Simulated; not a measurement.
The numbers below are computed, except where a source is named.
All-electron atom: Os4+ in [Xe] 4f14 5d4.

Level of theory: Dirac Kohn-Sham, PBE, spin-unpolarised, spherical densities, point nucleus; open shells fill j = l - 1/2 first (a radial shooting solver on a logarithmic mesh with Libxc functionals).

Energy parts (hartree):
part                       energy
total                 -17278.3386
kinetic                19620.4762
electron-nucleus      -43181.8614
Hartree                 6622.5345
exchange-correlation    -339.4879

Orbitals (lengths in bohr, moments of r in powers of bohr; r(max) is where P^2 peaks):
1s1/2: occ. 2; eigenvalue (hartree) -2712.677; r(max) 0.01102
2s1/2: occ. 2; eigenvalue (hartree) -473.4682; r(max) 0.06358
2p1/2: occ. 2; eigenvalue (hartree) -453.3080; r(max) 0.04710
2p3/2: occ. 4; eigenvalue (hartree) -397.0290; r(max) 0.05415
3s1/2: occ. 2; eigenvalue (hartree) -111.4557; r(max) 0.1790
3p1/2: occ. 2; eigenvalue (hartree) -102.4542; r(max) 0.1674
3p3/2: occ. 4; eigenvalue (hartree) -90.18058; r(max) 0.1818
3d3/2: occ. 4; eigenvalue (hartree) -75.13432; r(max) 0.1421
3d5/2: occ. 6; eigenvalue (hartree) -72.47619; r(max) 0.1461
4s1/2: occ. 2; eigenvalue (hartree) -24.83746; r(max) 0.4052
4p1/2: occ. 2; eigenvalue (hartree) -21.06225; r(max) 0.4044
4p3/2: occ. 4; eigenvalue (hartree) -18.17937; r(max) 0.4344
4d3/2: occ. 4; eigenvalue (hartree) -11.99323; r(max) 0.4295
4d5/2: occ. 6; eigenvalue (hartree) -11.45929; r(max) 0.4389
5s1/2: occ. 2; eigenvalue (hartree) -5.00769; r(max) 0.9133
5p1/2: occ. 2; eigenvalue (hartree) -3.83412; r(max) 0.9718
4f5/2: occ. 6; eigenvalue (hartree) -3.62988; r(max) 0.4032
4f7/2: occ. 8; eigenvalue (hartree) -3.52657; r(max) 0.4080
5p3/2: occ. 4; eigenvalue (hartree) -3.37130; r(max) 1.051
5d3/2: occ. 4; eigenvalue (hartree) -1.78707; r(max) 1.280
5d5/2: occ. 0; eigenvalue (hartree) -1.73576; r(max) 1.312

The highest occupied level is 5d3/2 at -48.629 eV. The density falls to 0.001 e/bohr^3 at r = 3.17 bohr. Summed over all electrons, <r^2> = 32.48 bohr^2, which gives a Langevin (diamagnetic) susceptibility term of -25.7 x 10^-6 cm^3/mol. For comparison, the ionisation energy in NIST's Atomic Spectra Database is 55 eV (theoretical). In exact Kohn-Sham theory the highest level is minus the ionisation energy, but local and semilocal functionals leave it too shallow, through self-interaction and a potential that decays too fast; potentials with the right tail come closer.

Beside tabulated values, note that spin-unpolarised runs miss the spin-polarisation part of the exchange energy of open shells.

The calculation behind this took 0.2 s on one thread (processor not recorded).
